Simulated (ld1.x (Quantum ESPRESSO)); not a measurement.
**LDA (PZ) PAW dataset for Xe, scalar-relativistic all-electron reference.**

xenon (Xe), PAW, made with ld1.x (Quantum ESPRESSO) 7.5 (LDA (PZ), scalar-relativistic). Core [Kr], reference 4d10 5s2 5p4.5 (charge +1.5). Waves: 5s (bound): rcut 1.25, rcutus 1.50 bohr; 5s channel at -1.2 Ry: rcut 1.25, rcutus 1.50 bohr; 5p (bound): rcut 1.55, rcutus 1.75 bohr; 5p channel at -1.1 Ry: rcut 1.55, rcutus 1.75 bohr; 4d (bound): rcut 1.35, rcutus 1.55 bohr; 4d channel at -4.35 Ry: rcut 1.35, rcutus 1.55 bohr; 4f channel at 0.25 Ry: rc 1.90 bohr. Local part: the f channel. Core correction: Bessel-smoothed model core inside 1.55 bohr. Augmentation charge: BESSEL, radius 1.00 bohr.

All-electron outer shells of the reference configuration (LDA (PZ), scalar-relativistic, ld1.x):

| shell | level (eV) | outermost node (bohr) | outermost maximum (bohr) |
| --- | --- | --- | --- |
| 4p | -156.60 | 0.36 | 0.69 |
| 4d | -74.97 | 0.34 | 0.75 |
| 5s | -34.36 | 0.85 | 1.61 |
| 5p | -21.92 | 0.92 | 1.84 |

Q: Does this generation succeed?

A: No. ld1.x (Quantum ESPRESSO) 7.5 stopped with "new_paw_hamiltonian: negative rho": the pseudo-density turned negative during the self-consistent test, most likely because a state had been found with a wrong node count and its wave set to zero before. Before that it printed "Warning: n=1, l=0 expected 0 nodes, found 1".

Cost: the calculation behind this lasted 1.2 s of wall time on one thread (processor not recorded).
